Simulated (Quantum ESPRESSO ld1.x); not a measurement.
Species: Bk52+. Configuration: [Kr] 4d8 7s1 (not the ground configuration). Calculated with ld1.x of Quantum ESPRESSO 7.5: Dirac Kohn-Sham, relativistic LDA (MacDonald-Vosko exchange, VWN5 correlation), spin-unpolarised, spherical densities, point nucleus; open shells fill j = l - 1/2 first.

Radial electron density D(r) = 4 pi r^2 rho(r):

```
   r/bohr * D(r) (the largest magnitude, 190, reaches the edge; | marks zero)
0.0008986 |       *
 0.001038 |        *
 0.001189 |          *
 0.001362 |            *
 0.001573 |              *
 0.001802 |                 *
 0.002065 |                   *
 0.002366 |                      *
 0.002732 |                         *
  0.00313 |                             *
 0.003586 |                                *
 0.004141 |                                   *
 0.004745 |                                      *
 0.005436 |                                         *
 0.006278 |                                           *
 0.007193 |                                            *
  0.00824 |                                            *
 0.009517 |                                           *
   0.0109 |                                          *
  0.01249 |                                        *
  0.01443 |                                       *
  0.01653 |                                      *
  0.01894 |                                       *
  0.02187 |                                         *
  0.02505 |                                            *
   0.0287 |                                                *
  0.03315 |                                                    *
  0.03798 |                                                      *
  0.04351 |                                                     *
  0.04985 |                                                  *
  0.05757 |                                              *
  0.06596 |                                            *
  0.07557 |                                            *
  0.08727 |                                               *
  0.09999 |                                                  *
   0.1146 |                                                  *
   0.1323 |                                            *
   0.1516 |                                  *
   0.1737 |                         *
   0.2005 |                     *
   0.2298 |                      *
   0.2632 |                       *
    0.304 |                     *
   0.3483 |               *
    0.399 |        *
   0.4608 |   *
    0.528 |*
   0.6049 *
   0.6986 *
   0.8003 *
   0.9169 *
    1.051 *
    1.213 *
     1.39 *
    1.592 *
    1.839 *
    2.107 *
```

D(r) has 5 maxima, at r = 0.00798, 0.0392, 0.106, 0.263, 1.17 bohr, and minima at 0.0168, 0.0692, 0.209, 0.846 bohr, inside which lie 2.10, 10.89, 29.25, 44.24 electrons.

Cost: the calculation behind this took 0.63 s of wall time on one thread (processor not recorded).
